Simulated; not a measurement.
The same ligand exchange along the group B, Al, Ga.

Program: an electronic-structure code. Geometries: PBE0-D4/def2-TZVP. ΔE: electronic, gas phase. CCSD(T)/CBS adds triple-zeta CCSD(T) − MP2 to the extrapolated MP2 energy (def2 sets, frozen cores). This one scheme is used for every species. Functionals use def2-TZVPP. For Ga outer-core shells are correlated without core-valence functions, which leaves a few kJ/mol of doubt a bond. Scalar relativity is left out up to krypton. One conformer a species, not always the lowest.

```csv
reaction,HF/CBS(def2) (kcal/mol),ωB97M-V (kcal/mol),RPA@PBE/def2-TZVPP (kcal/mol)
`N=CBN` + NH₃ → `NBN` + `C=N`,-23.0,-21.0,-19.2
`N=[CH][AlH][NH2]` + NH₃ → `[NH2][AlH][NH2]` + `C=N`,-25.5,-22.8,-22.0
`N=[CH][GaH][NH2]` + NH₃ → `[NH2][GaH][NH2]` + `C=N`,-15.8,-11.9,-11.4
```

(1) Give the CCSD(T)/CBS values in the same order. (Estimate.)

Largest T1 diagnostic: 0.014, for `N=[CH][GaH][NH2]`.

Answers

(1) Computed: -19.9, -22.9, -12.6 kcal/mol.

Wall-clock times of runs on species here: PBE0-D4/def2-TZVP vibrational analysis (8 runs), 7.5 s to 1.7 min each. They ran on 2 to 4 threads of various AMD EPYC, Arm Neoverse and Intel Xeon processors (where recorded), plus one NVIDIA H100 GPU for one of the runs. Some shared hosts and GPUs; development build.
